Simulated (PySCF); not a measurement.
Run record: excited-state job, `[CH2]([GeH2][NH][GeH3])OC`.

Method: TDDFT wB97X-D/def2-SVPD, vertical, gas phase, core orbitals frozen in the response (PySCF 2.14.0, density-fitted response routines). Geometry: GFN2-xTB. The command runs a driver script over a list of jobs; the input below is this job's line of settings and its coordinates in Å.

Command:
```bash
OMP_NUM_THREADS=1 python probes_run.py task.json out
```

Input:
```
{"job": {"kind": "uv", "xc": "wB97X-D", "basis": "def2-SVPD", "nstates": 8, "ntriplets": 3}, "charge": 0, "multiplicity": 1}
C     -3.113477    -0.677119    -0.211247
O     -2.109722     0.126772     0.352560
C     -0.846269    -0.049912    -0.251790
Ge     0.289467     1.224984     0.730519
N      2.028054     0.987528     0.188953
Ge     2.962048    -0.563168     0.324995
H     -4.032137    -0.463947     0.331952
H     -3.254404    -0.445633    -1.274273
H     -2.867327    -1.741693    -0.112210
H     -0.890845     0.173973    -1.326261
H     -0.506381    -1.090560    -0.150377
H      0.103093     1.015822     2.213048
H     -0.034935     2.657637     0.405603
H      2.599406     1.811570     0.300952
H      3.151183    -1.035844     1.741668
H      4.300815    -0.307257    -0.294315
H      2.214435    -1.611123    -0.433454
```

Problem. What does the run print?

Solution. 
```
coarse grid: 62688 points
cycle   1  E = -4366.0840720685  dE = -7.497e-01  |g| = 7.914e-01  |ddm| = 5.010e+00
cycle   2  E = -4366.0637331604  dE =  2.034e-02  |g| = 8.899e-01  |ddm| = 1.775e+00
cycle   3  E = -4366.1904036178  dE = -1.267e-01  |g| = 6.025e-02  |ddm| = 8.638e-01
cycle   4  E = -4366.1910436973  dE = -6.401e-04  |g| = 3.506e-02  |ddm| = 1.402e-01
cycle   5  E = -4366.1912175888  dE = -1.739e-04  |g| = 4.332e-03  |ddm| = 4.385e-02
cycle   6  E = -4366.1912232268  dE = -5.638e-06  |g| = 6.736e-04  |ddm| = 2.028e-02
final grid: 129784 points
cycle   7  E = -4366.1905954511  dE = -1.474e-06  |g| = 8.774e-04  |ddm| = 1.011e-02
cycle   8  E = -4366.1905955047  dE = -5.357e-08  |g| = 8.276e-04  |ddm| = 2.629e-03
cycle   9  E = -4366.1905955735  dE = -6.885e-08  |g| = 7.200e-05  |ddm| = 8.233e-04
cycle  10  E = -4366.1905955754  dE = -1.914e-09  |g| = 4.688e-05  |ddm| = 3.386e-04
cycle  11  E = -4366.1905955760  dE = -5.975e-10  |g| = 1.527e-05  |ddm| = 1.525e-04
converged SCF energy = -4366.1905955760

Static polarisability (au): isotropic 96.861, principal 84.515 93.210 112.858

Singlet excitations
state   eV       nm        f      main configurations
  1   5.9745    207.5   0.00641   H->L 0.89
  2   6.9406    178.6   0.01321   H->L+1 0.48, H->L+4 0.27, H->L+2 0.14
  3   7.1720    172.9   0.02346   H->L+2 0.36, H->L+1 0.33, H->L+4 0.19
  4   7.2525    171.0   0.00520   H-1->L+2 0.46, H-1->L+1 0.32
  5   7.3847    167.9   0.02203   H->L+3 0.60, H->L+5 0.17
  6   7.7155    160.7   0.01536   H-1->L 0.72
  7   7.7530    159.9   0.04342   H->L+5 0.26, H->L+3 0.23, H->L+2 0.12
  8   7.9248    156.5   0.01350   H-2->L 0.39, H->L+6 0.18, H->L+7 0.12

Triplet excitations (Tamm-Dancoff, eV): 5.6846 6.8385 6.9652
```

The SCF starts on a coarse grid where the log names one; the energy can jump when the final grid takes over, and dE then counts from the start density on the new grid. H and L stand for HOMO and LUMO; the number after each pair is its weight.

Problem. Give S1 in cm⁻¹ and kJ/mol.

Solution. 5.9745 eV × 8065.54 = 48188 cm⁻¹; × 96.485 = 576.5 kJ/mol.

Problem. Which computed singlet has the largest oscillator strength, and what do all of them sum to?

Solution. State 7 at 7.75 eV (160 nm), f = 0.043; the 8 states sum to 0.143.

Summary of the converged run: HOMO -8.86 eV, LUMO 1.69 eV; lowest singlet 5.97 eV; lowest triplet 5.68 eV (Tamm–Dancoff); mean polarisability 96.9 au.

 Relativistic effects, spin–orbit coupling among them, are left out although an element past zinc is present.

Problem. Estimate the wall time. Hardware: an Arm Neoverse N1 with one thread (shared host). And the peak memory of the process?

Solution. About 2.3 min, with 1.2 GiB resident at the peak, the Python interpreter and its libraries included.

One conformer stands for the species.
Labels such as C1 count atoms from 1, the log's own numbers from 0.

wB97X-D is run here without its empirical dispersion term; that term would change no orbital, density or response property at a fixed geometry.
